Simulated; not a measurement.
Task: The copernicium ion Cn12+ is in [Rn] 5f14. Calculated with a radial shooting solver on a logarithmic mesh with Libxc functionals: Dirac Kohn-Sham, PBE, spin-unpolarised, spherical densities, finite nucleus; Fermi nuclear charge, rms radius of each element as measured or else 0.836 A^(1/3) + 0.57 fm. Sub-shells are occupied by j as written (lower j first in brackets). One electron is removed from 6p1/2, 6p3/2, 5f7/2, 5f5/2 in turn, with full relaxation. Which removal costs least, and what does each cost?

Result: 6p3/2 240.82 eV; 5f7/2 272.61 eV; 5f5/2 279.34 eV; 6p1/2 292.74 eV. The 6p3/2 electron leaves first.

Run times: 5 timed runs behind this took 0.14 to 0.17 s of wall time each (median 0.15 s), on one thread (processor not recorded).
